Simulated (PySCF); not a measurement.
# Spinor energies of Np²⁺ (neptunium, charge +2)

Start: [Rn] 5f5; 5f5/2 filled at m_j = -3/2, -1/2, +1/2, +3/2, +5/2. Calculated with PySCF 2.14 in dyall-v2z (26s23p17d12f2g, 282 functions): generalised Hartree-Fock with the X2C-1e Hamiltonian and a Gaussian nucleus; one run each with spin-orbit coupling (SO) switched off, then screened by Boettger's factors.

```
spinor shell  electrons  ε, spin-free (eV)  ε, screened SO (eV)  weight of nominal j (screened SO)  rms radius, screened SO (bohr)
       1s1/2          2          -119436.3            -119351.0                              1.000                          0.0150
       2s1/2          2           -22612.6             -22585.1                              1.000                          0.0609
       2p1/2          2           -18779.6             -21765.5                              1.000                          0.0509
       2p3/2          4           -18779.6             -17725.0                              1.000                          0.0606
       3s1/2          2            -5823.7              -5814.4                              1.000                           0.155
       3p1/2          2            -4749.5              -5442.1                              1.000                           0.147
       3p3/2          4            -4749.5              -4497.4                              1.000                           0.167
       3d3/2          4            -3802.3              -3913.6                              1.000                           0.145
       3d5/2          6            -3802.3              -3722.0                              1.000                           0.150
       4s1/2          2            -1546.9              -1543.6                              1.000                           0.334
       4p1/2          2            -1190.7              -1373.8                              1.000                           0.334
       4p3/2          4            -1190.7              -1122.8                              1.000                           0.371
       4d3/2          4            -825.16              -852.07                              1.000                           0.370
       4d5/2          6            -825.16              -804.77                              1.000                           0.381
       4f5/2          6            -440.99              -446.60                              0.997                           0.372
       4f7/2          8            -440.99              -433.79                              0.998                           0.377
       5s1/2          2            -366.82              -365.72                              1.000                           0.696
       5p1/2          2            -253.54              -297.47                              0.999                           0.726
       5d3/2          4            -128.07              -135.62                              0.924                           0.916
       5d5/2          6            -128.07              -122.11                              0.950                           0.934
       6s1/2          2            -69.452              -69.269                              1.000                            1.57
       6p1/2          2            -40.043              -48.309                              0.975                            1.74
       6p3/2          4            -40.043              -36.983                              0.987                            2.00
       5f5/2          5            -21.162              -21.013                              0.719                            1.55
```

Where does 5p3/2 lie, and what is the 5p spin-orbit splitting (screened SO)?

At -236.75 eV, 60.720 eV above 5p1/2.

```csv
quantity,spin-free,screened SO
E (hartree),-28737.94740,-28829.61559
M_J,5/2,5/2
⟨J²⟩,13.776,12.146
⟨L²⟩,30.020,29.195
⟨S²⟩,8.757,8.568
```

The determinant has a definite M_J but mixes levels of different J.

Each row is a mean over spinors that exchange with the open shell spreads, by up to 6.177 eV (5d3/2).

Rows whose weight is well below 1 are mixtures of j = l ± 1/2: exchange outweighs spin-orbit coupling there, and the label is only the starting occupation.

Breit and QED terms are absent; they matter most for the inner s and p1/2 levels.

Densities and radii are taken from the X2C orbitals without a picture-change correction, which distorts them close to the nucleus.

Without spin-orbit coupling the j labels of p, d and f shells carry no meaning; the spin-free column gives the mean over the occupied spinors of each nl shell, and its ⟨J²⟩ belongs to a mixture of degenerate components.

Time and hardware: of two timed runs behind this, the shorter needed 49 s of wall time and the longer 6 min, on 8 threads of Intel Xeon Platinum 8259CL. The hosts were shared with other jobs. Work shared with other runs, such as the integrals, isn't counted.
